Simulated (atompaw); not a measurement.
How hard is this U PAW (atompaw) potential?

```
Element                 : uranium (U)
Generator               : atompaw 4.2.0.5
Type                    : PAW
Functional              : LDA (PW92)
Relativity              : scalar-relativistic
Frozen core             : [Xe] 4f14 5d10 6s2
Valence charge          : 12
Reference configuration : 5f3 6p6 6d1 7s1.75 7p0.25
Partial waves           : 7s (bound): rc 3.00 bohr; 7s channel at 0.5 Ry: rc 3.00 bohr; 6p (bound): rc 3.00 bohr; 7p (bound): rc 3.00 bohr; 6d (bound): rc 3.00 bohr; 6d channel at 1.15 Ry: rc 3.00 bohr; 5f (bound): rc 3.00 bohr; 5f channel at 2.15 Ry: rc 1.80 bohr
Local potential         : ultrasoft scheme with l = 4 at 0.5 Ry, radius 2.30 bohr
Core correction         : smooth core density matched at 2.05 bohr
Augmentation charge     : besselshape compensation charge, radius 2.75 bohr; PAW radius 3.00 bohr; waves and projectors: custom polynom vanderbiltortho
```

The pseudo-atom Hamiltonian at the reference potential is diagonalised in spherical Bessel functions j_l(qr) that vanish at 20 bohr, with q² up to the cutoff. All-electron valence levels (Ry): 7s -0.3405, 6p -1.7444, 7p -0.1039, 6d -0.2026, 5f -0.2827.

Task: How do the lowest levels (Ry) of each channel move with the cutoff, and are there ghosts?

Result:

```
cutoff (Ry)     s #1     s #2     p #1     p #2     d #1     f #1    f #2  Σ f·Δε (mRy)
          8  -4.1427  -0.3403  -1.7429  -0.1037  -0.2014  -0.2197  0.0846         199.3
         10  -4.1502  -0.3404  -1.7435  -0.1038  -0.2024  -0.2674  0.0843          51.6
         12  -4.1532  -0.3405  -1.7437  -0.1038  -0.2024  -0.2801  0.0843          11.8
         15  -4.1554  -0.3405  -1.7443  -0.1039  -0.2025  -0.2816  0.0842           4.0
         21  -4.1592  -0.3406  -1.7443  -0.1039  -0.2026  -0.2824  0.0842           1.2
         25  -4.1598  -0.3406  -1.7444  -0.1039  -0.2026  -0.2826  0.0842           0.3
         30  -4.1600  -0.3406  -1.7444  -0.1039  -0.2026  -0.2826  0.0842           0.2
         35  -4.1600  -0.3406  -1.7444  -0.1039  -0.2026  -0.2827  0.0842           0.0
        400  -4.1600  -0.3406  -1.7444  -0.1039  -0.2026  -0.2827  0.0842           0.0
```

Result: ghost state, extra bound levels that the all-electron valence spectrum of the same l lacks: s at -56.6 eV (a true bound ghost makes a file unfit for plane-wave use); 10 mRy is reached at 15 Ry and 1 mRy at 25 Ry.

Cost: the atompaw run behind this needed 11 s on one thread (processor not recorded).
